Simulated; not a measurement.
Values are calculated unless marked as measured or tabulated.
Species: the bohrium ion Bh+. Configuration: [Rn] 5f14 6d4 7s2.

Level of theory: Dirac Kohn-Sham, LDA (Slater exchange, Perdew-Wang correlation), spin-unpolarised, spherical densities, finite nucleus; open shells are shared between the two j in proportion to 2j + 1; Fermi nuclear charge, rms radius 5.97 fm (estimated from 0.836 A^(1/3) + 0.57 fm) (a radial shooting solver on a logarithmic mesh with Libxc functionals).

Energy parts (eV):
part                       energy
total                 -1136682.60
kinetic                1545833.98
electron-nucleus      -3076684.68
Hartree                 411044.20
exchange-correlation    -16876.09

Orbitals (lengths in bohr, moments of r in powers of bohr):
orbital  occ.  eigenvalue (eV)      <r>       <r^4>
1s1/2       2        -169136.9  0.01071   8.355e-08
2s1/2       2        -33620.57  0.04397  0.00001035
2p1/2       2        -32690.11  0.03456   5.535e-06
2p3/2       4        -24308.69  0.04706  0.00001446
3s1/2       2        -8890.185   0.1158   0.0003701
3p1/2       2        -8441.037   0.1075   0.0003019
3p3/2       4        -6436.202   0.1298   0.0006038
3d3/2       4        -5728.032   0.1109   0.0003670
3d5/2       6        -5365.819   0.1171   0.0004403
4s1/2       2        -2471.712   0.2488    0.007041
4p1/2       2        -2255.727   0.2447    0.006854
4p3/2       4        -1695.082   0.2862     0.01253
4d3/2       4        -1355.917   0.2782     0.01210
4d5/2       6        -1261.091   0.2895     0.01406
4f5/2       6        -814.3071   0.2696     0.01205
4f7/2       8        -786.9634   0.2750     0.01292
5s1/2       2        -613.2993   0.4970      0.1065
5p1/2       2        -519.4301   0.5075      0.1187
5p3/2       4        -364.4150   0.5920      0.2194
5d3/2       4        -227.2380   0.6344      0.3091
5d5/2       6        -204.7992   0.6614      0.3658
5f5/2       6         -47.6356   0.8213       1.145
5f7/2       8         -43.5367   0.8435       1.292
6s1/2       2        -106.6077    1.055       2.189
6p1/2       2         -75.5370    1.145       3.153
6p3/2       4         -47.5978    1.397       7.151
6d3/2     1.6         -14.4418    1.967       35.02
6d5/2     2.4         -12.5618    2.112       47.21
7s1/2       2         -15.2086    2.690       98.03

The highest occupied level is 6d5/2 at -12.562 eV. Summed over all electrons, <r^2> = 72.19 bohr^2, which gives a Langevin (diamagnetic) susceptibility term of -57.2 x 10^-6 cm^3/mol. The electron density at the nucleus is 2.234e+07 e/bohr^3.

Run time: the calculation behind this took 0.19 s of wall time on one thread (processor not recorded).
